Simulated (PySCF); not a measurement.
Species: C₅H₁₂Si.
Structure used (PBE0-D3(BJ)/def2-SVP), in Å, numbered top down from 1:
```xyz
18
C5H12Si angstrom
C      2.2968   -0.8311    0.0092
C      1.1777    0.0626   -0.4754
C     -0.1502   -0.5698   -0.9402
C     -0.9064    0.6120   -0.2827
Si    -2.5302    0.2827    0.6086
C      0.3728    0.8929    0.5457
H      3.1333   -0.2415    0.4170
H      2.6948   -1.4540   -0.8079
H      1.9439   -1.5076    0.8048
H      1.5497    0.7353   -1.2676
H     -0.3380   -1.5218   -0.4142
H     -0.2982   -0.7379   -2.0179
H     -1.0567    1.4172   -1.0217
H     -3.0127    1.5035    1.3286
H     -2.3320   -0.8103    1.6137
H     -3.5949   -0.1489   -0.3517
H      0.3459    0.3923    1.5290
H      0.6601    1.9437    0.7034
```

The calculation used TDDFT CAM-B3LYP/def2-SVPD, vertical, gas phase, core orbitals frozen in the response in PySCF 2.14.0, density-fitted response routines.

Frontier orbitals with the atoms that hold most of them (Löwdin shares over 4%, at most four atoms; ? is withheld):

```tsv
orbital	ε (eV)	atoms
HOMO-3	-10.48	Si5 24%, H16 15%, H14 15%, C3 9%
HOMO-2	-10.28	C4 19%, C6 11%, C3 11%, H13 10%
HOMO-1	-10.01	C6 22%, C3 22%, C2 16%, C4 9%
HOMO	-9.20	?
LUMO	?	?
LUMO+1	1.64	C1 21%, Si5 14%, H7 9%, H8 9%
LUMO+2	1.79	Si5 32%, H15 10%, H14 9%, H16 9%
```

**Question.** Which atoms hold the HOMO, and with what shares?

**Answer.** C4 (bonded to 2 C, Si and H) 25%; Si5 (bonded to C and 3 H) 17%; C2 (bonded to 3 C and H) 13%; C3 (bonded to 2 C and 2 H) 11%. By element: carbon 49% or more, silicon 17%.

**Question.** Which atoms hold the LUMO, and with what shares?

**Answer.** Si5 (bonded to C and 3 H) 30%; H13 (bonded to C) 6%; C6 (bonded to 2 C and 2 H) 6%; C3 (bonded to 2 C and 2 H) 6%. By element: silicon 30%, carbon 13% or more, hydrogen 6% or more.

**Question.** What is the LUMO energy, and the HOMO–LUMO gap?

**Answer.** ε(LUMO) = 1.27 eV; the gap is 10.47 eV (0.3849 hartree).

**Question.** The HOMO–LUMO gap is 10.47 eV. Where does the response calculation put the lowest singlet, and from which orbitals?

**Answer.** S1 is at 7.56 eV (f = 0.0071), 2.91 eV below the gap, made of HOMO→LUMO (86%), HOMO→LUMO+2 (10%). 

**Question.** One configuration dominates each of S1 and S5. Which, and how do the shares of the two leading atoms of either orbital change from the occupied to the empty one?

**Answer.** 
- S1 (7.56 eV, f 0.0071), HOMO→LUMO (86%): C4 25% → at most 7%, Si5 17% → 30%, H13 at most 11% → 6%
- S5 (8.37 eV, f 0.075), HOMO-1→LUMO (72%): C6 22% → 6%, C3 22% → 6%, Si5 at most 10% → 30%, H13 at most 10% → 6%

Löwdin shares depend on the basis, the more so with diffuse functions.

One conformer stands for the species.

Without π bonds the low states are Rydberg-like; a valence basis with one diffuse set may place them up to an eV too high.

Time and hardware: the TDDFT CAM-B3LYP/def2-SVPD run behind this (18 atoms in its input) took 3.8 min of wall time on one thread of Arm Neoverse V1, with a peak memory of 1 GiB. The host was shared with other jobs, which can slow a run.
